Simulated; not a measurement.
Values are calculated unless marked as measured or tabulated.
Pa, configuration [Rn] 5f2 6d1 7s2.

Code: a radial shooting solver on a logarithmic mesh with Libxc functionals. Model: scalar-relativistic Kohn-Sham, r2SCAN, spin-polarised, spherical densities, finite nucleus; open shells are filled with parallel spins first (spin-orbit coupling, left out, can overturn this in heavy ions); meta-GGA in the generalised Kohn-Sham scheme; Fermi nuclear charge, rms radius 5.6995 fm; hard spherical wall at 4 bohr.

Energy parts (hartree):
total: -27192.4853
kinetic: 31808.0267
electron-nucleus: -68720.7384
Hartree: 10183.8548
exchange-correlation: -463.6284

Orbitals (lengths in bohr, moments of r in powers of bohr; r(max) is where P^2 peaks):
| orbital | occ. | eigenvalue (hartree) | <r> | <r^4> | r(max) |
|---|---|---|---|---|---|
| 1s up | 1 | -4152.846 | 0.01388 | 2.079e-07 | 0.008288 |
| 1s down | 1 | -4152.846 | 0.01388 | 2.079e-07 | 0.008288 |
| 2s up | 1 | -774.2117 | 0.05826 | 0.00002861 | 0.04911 |
| 2s down | 1 | -774.2106 | 0.05826 | 0.00002861 | 0.04911 |
| 2p up | 3 | -645.7886 | 0.05413 | 0.00002577 | 0.04184 |
| 2p down | 3 | -645.7877 | 0.05413 | 0.00002577 | 0.04184 |
| 3s up | 1 | -194.9213 | 0.1502 | 0.001008 | 0.1388 |
| 3s down | 1 | -194.9135 | 0.1502 | 0.001008 | 0.1388 |
| 3p up | 3 | -159.0339 | 0.1542 | 0.001194 | 0.1413 |
| 3p down | 3 | -159.0257 | 0.1542 | 0.001194 | 0.1413 |
| 3d up | 5 | -127.2092 | 0.1403 | 0.0009233 | 0.1156 |
| 3d down | 5 | -127.2025 | 0.1403 | 0.0009232 | 0.1156 |
| 4s up | 1 | -49.27377 | 0.3258 | 0.02050 | 0.3096 |
| 4s down | 1 | -49.26905 | 0.3259 | 0.02051 | 0.3096 |
| 4p up | 3 | -37.50112 | 0.3502 | 0.02830 | 0.3301 |
| 4p down | 3 | -37.49778 | 0.3503 | 0.02830 | 0.3301 |
| 4d up | 5 | -25.38244 | 0.3641 | 0.03591 | 0.3335 |
| 4d down | 5 | -25.37839 | 0.3641 | 0.03589 | 0.3336 |
| 4f up | 7 | -12.49337 | 0.3625 | 0.04275 | 0.2915 |
| 4f down | 7 | -12.48577 | 0.3624 | 0.04268 | 0.2915 |
| 5s up | 1 | -10.55602 | 0.6848 | 0.3853 | 0.6478 |
| 5s down | 1 | -10.52937 | 0.6840 | 0.3836 | 0.6473 |
| 5p up | 3 | -6.96148 | 0.7702 | 0.6346 | 0.7186 |
| 5p down | 3 | -6.92465 | 0.7691 | 0.6313 | 0.7178 |
| 5d up | 5 | -3.08553 | 0.9109 | 1.362 | 0.8158 |
| 5d down | 5 | -3.03741 | 0.9091 | 1.353 | 0.8147 |
| 5f up | 2 | 0.28771 | 1.520 | 12.92 | 1.129 |
| 5f down | 0 | 0.35049 | 1.519 | 13.00 | 1.124 |
| 6s up | 1 | -1.36650 | 1.539 | 9.986 | 1.398 |
| 6s down | 1 | -1.30852 | 1.539 | 10.02 | 1.397 |
| 6p up | 3 | -0.52653 | 1.860 | 20.22 | 1.680 |
| 6p down | 3 | -0.46760 | 1.864 | 20.47 | 1.677 |
| 6d up | 1 | 0.32890 | 2.285 | 40.21 | 2.266 |
| 6d down | 0 | 0.38573 | 2.295 | 40.86 | 2.282 |
| 6f up | 0 | 1.31570 | 2.364 | 56.34 | 2.868 |
| 6f down | 0 | 1.36959 | 2.367 | 56.54 | 2.872 |
| 7s up | 1 | 0.50817 | 2.501 | 58.58 | 2.781 |
| 7s down | 1 | 0.55209 | 2.511 | 59.24 | 2.790 |
| 7p up | 0 | 1.02348 | 2.475 | 62.14 | 2.972 |
| 7p down | 0 | 1.06662 | 2.474 | 62.21 | 2.976 |
| 7d up | 0 | 1.89486 | 2.366 | 59.77 | 3.161 |
| 7d down | 0 | 1.94967 | 2.351 | 58.89 | 3.163 |

The highest occupied level is 7s down at 15.023 eV. The configuration is held as typed, so some empty levels lie below it. The spin density at the nucleus is -14.56 e/bohr^3 (1s 0.06, 2s -1.02, 3s -4.73, 4s 7.27, 5s -23.40, 6s -1.00, 7s 8.26). The electron density at the nucleus is 6.296e+06 e/bohr^3 (large components only).

Time and hardware: the run behind this took 0.33 s on one thread (processor not recorded).
